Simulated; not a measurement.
The numbers below are computed, except where a source is named.
All-electron atom: Fl I in [Rn] 5f14 6d10 7s2 7p2 (a chosen configuration; the ground configuration is not known).

Level of theory: Dirac Kohn-Sham, LDA (Slater exchange, Perdew-Zunger correlation), spin-unpolarised, spherical densities, finite nucleus; open shells fill j = l - 1/2 first; Fermi nuclear charge, rms radius 6.1 fm (estimated from 0.836 A^(1/3) + 0.57 fm) (a radial shooting solver on a logarithmic mesh with Libxc functionals).

Energy parts (hartree):
total: -49722.1601
kinetic: 72442.1873
electron-nucleus: -139082.1100
Hartree: 17623.1538
exchange-correlation: -705.3911

Orbitals (lengths in bohr, moments of r in powers of bohr):
| orbital | occ. | eigenvalue (hartree) | <r> |
|---|---|---|---|
| 1s1/2 | 2 | -7378.320 | 0.009494 |
| 2s1/2 | 2 | -1512.365 | 0.03889 |
| 2p1/2 | 2 | -1477.821 | 0.02993 |
| 2p3/2 | 4 | -1036.841 | 0.04370 |
| 3s1/2 | 2 | -406.8260 | 0.1034 |
| 3p1/2 | 2 | -389.0127 | 0.09527 |
| 3p3/2 | 4 | -282.0842 | 0.1198 |
| 3d3/2 | 4 | -253.2086 | 0.1020 |
| 3d5/2 | 6 | -235.3584 | 0.1086 |
| 4s1/2 | 2 | -117.1418 | 0.2220 |
| 4p1/2 | 2 | -108.2238 | 0.2170 |
| 4p3/2 | 4 | -77.57687 | 0.2617 |
| 4d3/2 | 4 | -63.48671 | 0.2528 |
| 4d5/2 | 6 | -58.63699 | 0.2645 |
| 4f5/2 | 6 | -40.15640 | 0.2434 |
| 4f7/2 | 8 | -38.72071 | 0.2489 |
| 5s1/2 | 2 | -30.89673 | 0.4376 |
| 5p1/2 | 2 | -26.83587 | 0.4433 |
| 5p3/2 | 4 | -17.90934 | 0.5303 |
| 5d3/2 | 4 | -11.94405 | 0.5584 |
| 5d5/2 | 6 | -10.69755 | 0.5839 |
| 6s1/2 | 2 | -5.82166 | 0.8859 |
| 6p1/2 | 2 | -4.31329 | 0.9392 |
| 5f5/2 | 6 | -3.62014 | 0.6668 |
| 5f7/2 | 8 | -3.34866 | 0.6827 |
| 6p3/2 | 4 | -2.37202 | 1.167 |
| 6d3/2 | 4 | -0.63506 | 1.496 |
| 7s1/2 | 2 | -0.49328 | 2.216 |
| 6d5/2 | 6 | -0.47707 | 1.619 |
| 7p1/2 | 2 | -0.19051 | 2.805 |
| 7p3/2 | 0 | -0.05796 | 4.235 |

The highest occupied level is 7p1/2 at -5.184 eV. The electron density at the nucleus is 4.175e+07 e/bohr^3. The density falls to 0.001 e/bohr^3 at r = 4.46 bohr. Summed over all electrons, <r^2> = 83.50 bohr^2, which gives a Langevin (diamagnetic) susceptibility term of -66.1 x 10^-6 cm^3/mol.

The calculation behind this took 0.28 s of wall time on one thread (processor not recorded).
